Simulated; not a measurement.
Reaction (redistribution): `C[S][Zn][CH3]` + `Cl[CH2][AlH][Cl]` → `[CH3][Zn][CH2]Cl` + `C[S][AlH][Cl]`

Computed with an electronic-structure code on PBE0-D4/def2-TZVP structures; ΔE is electronic, products minus reactants. CCSD(T)/CBS adds triple-zeta CCSD(T) − MP2 to the extrapolated MP2 energy (def2 sets, frozen cores). DFT in def2-TZVPP. Scalar relativity is left out up to krypton. Each species was taken in one conformer, which may not be the lowest. Close contacts that the SMILES don't draw, and that count in the energies: Al···Cl 2.46 Å in `Cl[CH2][AlH][Cl]`.

```json
{"species": "`C[S][Zn][CH3]`", "PBE0-D4 energy (Eh)": "-2256.99821"}
{"species": "`Cl[CH2][AlH][Cl]`", "PBE0-D4 energy (Eh)": "-1202.39898"}
{"species": "`[CH3][Zn][CH2]Cl`", "PBE0-D4 energy (Eh)": "-2318.35554"}
{"species": "`C[S][AlH][Cl]`", "PBE0-D4 energy (Eh)": "-1141.04100"}
```

Problem. Work out ΔE.

Solution. ΔE = (-2318.35554) + (-1141.04100) − (-2256.99821) − (-1202.39898) = 0.00065 Eh = +1.7 kJ/mol. CCSD(T)/CBS gives +1.6 kJ/mol.

Largest T1 diagnostic among the species: 0.013.

In def2-TZVPP, CCSD(T) changes the Hartree–Fock value by −5.8 kJ/mol (the triples alone add +0.1 kJ/mol) and MP2 changes it by −7.1 kJ/mol.

Wall times of runs on species here (7 to 10 atoms): PBE0-D4/def2-TZVPP single point (4 runs), 3 to 5.5 s each; PBE0-D4/def2-TZVP vibrational analysis (3 runs), 1.8 to 2.2 min each. They ran on 2 to 4 threads of various Arm Neoverse processors (where recorded). Some hosts were shared with other jobs. The program was a development build.
